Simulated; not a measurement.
`B[SiH](O)C=O` + `CB(S)C[SiH3]` → `BB(C)C[SiH3]` + `O=C[SiH](O)S`  (redistribution)

Calculated with an electronic-structure code (gas phase, PBE0-D4/def2-TZVP geometries, no zero-point term in ΔE). CCSD(T)/CBS adds triple-zeta CCSD(T) − MP2 to the extrapolated MP2 energy (def2 sets, frozen cores). One conformer a species, not always the lowest.

```
             level  ΔE (kJ/mol)
    MP2/def2-TZVPP         14.3
CCSD(T)/def2-TZVPP         16.6
```

Task: What does CCSD(T)/CBS give? (Best estimate.)

Result: The calculation gave: +13.1 kJ/mol. The listed levels differ from it by 1.2, 3.5 kJ/mol.

Largest T1 diagnostic among the species: 0.016.

In def2-TZVPP, CCSD(T) changes the Hartree–Fock value by +6.2 kJ/mol (the triples alone add +1.5 kJ/mol) and MP2 changes it by +3.9 kJ/mol. From PBE to PBE0 (25 % exact exchange), in def2-TZVPP and without D4, ΔE moves by −3.6 kJ/mol.

CCSD(T)/CBS has its own doubt, a few kJ/mol and more with outer-core shells, so smaller differences from it don't rank the levels.

Wall times of runs on species here (9 to 15 atoms): PBE0-D4/def2-TZVPP single point (4 runs), 1.6 to 5.5 s each; CCSD(T)/def2-TZVPP single point (4 runs), 55 s to 15 min each. They ran on 4 threads of various AMD EPYC, Arm Neoverse and Intel Xeon processors. The hosts were shared, and the program was a development build.
